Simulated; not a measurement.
The numbers below are computed, except where a source is named.
Initial-state core-level shifts of the hassium ion Hs3+ when its valence configuration changes from [Rn] 5f14 6d4 7s1. Level of theory: Dirac Kohn-Sham, PBEsol, spin-unpolarised, spherical densities, point nucleus; open shells are shared between the two j in proportion to 2j + 1 (a radial shooting solver on a logarithmic mesh with Libxc functionals). Shifts are changes of the shell-averaged eigenvalues in eV (positive: less bound).

| valence | 1s | 3d | 4s | 6s |
|---|---|---|---|---|
| 5f13 6d5 7s1 | -7.854 | -8.998 | -8.820 | -4.652 |
| 5f14 6d3 7s1 7p1 | -4.172 | -4.268 | -4.236 | -4.107 |
| 5f14 6d3 7s2 | -2.252 | -2.399 | -2.362 | -2.279 |
| 5f13 6d4 7s1 7p1 | -12.107 | -13.353 | -13.138 | -8.806 |
| 5f13 6d4 7s2 | -10.190 | -11.488 | -11.269 | -6.986 |
| 5f13 6d4 7p2 | -13.987 | -15.179 | -14.969 | -10.587 |
| 5f14 6d4 7p1 | -1.915 | -1.863 | -1.868 | -1.829 |
| 5f12 6d6 7p1 | -17.768 | -20.077 | -19.693 | -11.041 |
| 5f14 6d3.5 7s1.5 | -1.117 | -1.190 | -1.172 | -1.134 |

Run times: 10 timed runs behind this needed 0.22 to 0.24 s of wall time each (median 0.23 s), on one thread (processor not recorded).
